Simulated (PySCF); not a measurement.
Someone meant to run BHANDHLYP/6-31G, TDA run with PySCF on H5ClGaN (SMILES N.[Cl][GaH2]), singlet, geometry from GFN2-xTB (such geometries of metal compounds can be far from the true shape).

PySCF was given this input:
```python
from pyscf import gto, scf, dft, tdscf

mol = gto.Mole()
mol.atom = '''
    Ga   -0.371945   -0.398094    0.293021
    H     0.202844   -1.422217    1.306234
    H    -1.845003   -0.584732   -0.155397
    Cl    0.382334    1.539885    0.346647
    N     0.616155   -1.149985   -1.522194
    H     0.357048   -0.572219   -2.321863
    H     0.373848   -2.115765   -1.736078
    H     1.628787   -1.092308   -1.414171
'''
mol.basis = '6-31g'
mol.charge = 0
mol.spin = 0
mol.verbose = 4
mol.build()

mf = dft.RKS(mol)
mf.xc = 'bhandhlyp'
mf.kernel()
td = mf.TDA()
td.nstates = 5
td.analyze()
td.kernel()
```

It wrote (shortened):

```
direct_scf_tol = 1e-13
XC library pyscf.dft.libxc version 7.1.2
    S. Lehtola, C. Steigemann, M. J. T. Oliveira, and M. A. L. Marques,  SoftwareX 7, 1–5 (2018)
XC functionals = bhandhlyp
    A. D. Becke,  J. Chem. Phys. 98, 1372 (1993)
    Defined through Gaussian implementation.
radial grids:
    Treutler-Ahlrichs [JCP 102, 346 (1995); DOI:10.1063/1.469408] (M4) radial grids

becke partition: Becke, JCP 88, 2547 (1988); DOI:10.1063/1.454033
pruning grids: <function nwchem_prune>
grids dens level: 3
symmetrized grids: False
atomic radii adjust function: <function treutler_atomic_radii_adjust>
small_rho_cutoff = 0
Set gradient conv threshold to 3.16228e-05
Initial guess from minao.
tot grids = 102728
init E= -2441.93535028104
  HOMO = -0.320988885051726  LUMO = -0.00440203653115967  gap/eV = 8.61477
cycle= 1 E= -2442.3984492875  delta_E= -0.463  |g|= 0.278  |ddm|= 2.39
  HOMO = -0.280391088980011  LUMO = 0.0201907366052825  gap/eV = 8.17925
cycle= 2 E= -2442.41729140293  delta_E= -0.0188  |g|= 0.181  |ddm|= 0.699
  HOMO = -0.313207242836545  LUMO = 0.0209173228323305  gap/eV = 9.09199
cycle= 3 E= -2442.42669342276  delta_E= -0.0094  |g|= 0.0255  |ddm|= 0.269
  HOMO = -0.31525645574737  LUMO = 0.0241199602505957  gap/eV = 9.23490
cycle= 4 E= -2442.42683326287  delta_E= -0.00014  |g|= 0.0108  |ddm|= 0.0303
  HOMO = -0.314753210641485  LUMO = 0.0239618901354852  gap/eV = 9.21691
cycle= 5 E= -2442.4268536303  delta_E= -2.04e-05  |g|= 0.0013  |ddm|= 0.00906
  HOMO = -0.314702063581529  LUMO = 0.0240745419913422  gap/eV = 9.21858
cycle= 6 E= -2442.42685426534  delta_E= -6.35e-07  |g|= 0.000464  |ddm|= 0.00269
  HOMO = -0.31469768339826  LUMO = 0.0240539664551975  gap/eV = 9.21790
cycle= 7 E= -2442.42685430622  delta_E= -4.09e-08  |g|= 0.000113  |ddm|= 0.000453
  HOMO = -0.314705696810995  LUMO = 0.0240574329986329  gap/eV = 9.21821
cycle= 8 E= -2442.42685430914  delta_E= -2.92e-09  |g|= 1.14e-05  |ddm|= 0.000137
  HOMO = -0.314706752425929  LUMO = 0.024057685607163  gap/eV = 9.21825
cycle= 9 E= -2442.42685430921  delta_E= -7.19e-11  |g|= 1.85e-06  |ddm|= 3.42e-05
  HOMO = -0.314706293770745  LUMO = 0.0240580566491708  gap/eV = 9.21825
Extra cycle  E= -2442.42685430921  delta_E= -2.73e-12  |g|= 1.34e-06  |ddm|= 4.39e-06
converged SCF energy = -2442.42685430921
Traceback (most recent call last):
  File "input.py", line 25, in <module>
  File "site-packages/pyscf/tdscf/rhf.py", line 416, in analyze
TypeError: unsupported operand type(s) for *: 'NoneType' and 'float'
```

Diagnose this run.

td.analyze() was called ahead of td.kernel(). The run stops with an error: `TypeError: unsupported operand type(s) for *: 'NoneType' and 'float'`. Mend: kernel first.
```diff
 td.nstates = 5
+td.kernel()
 td.analyze()
-td.kernel()
```
The mended run converges to -2442.42685 Eh.
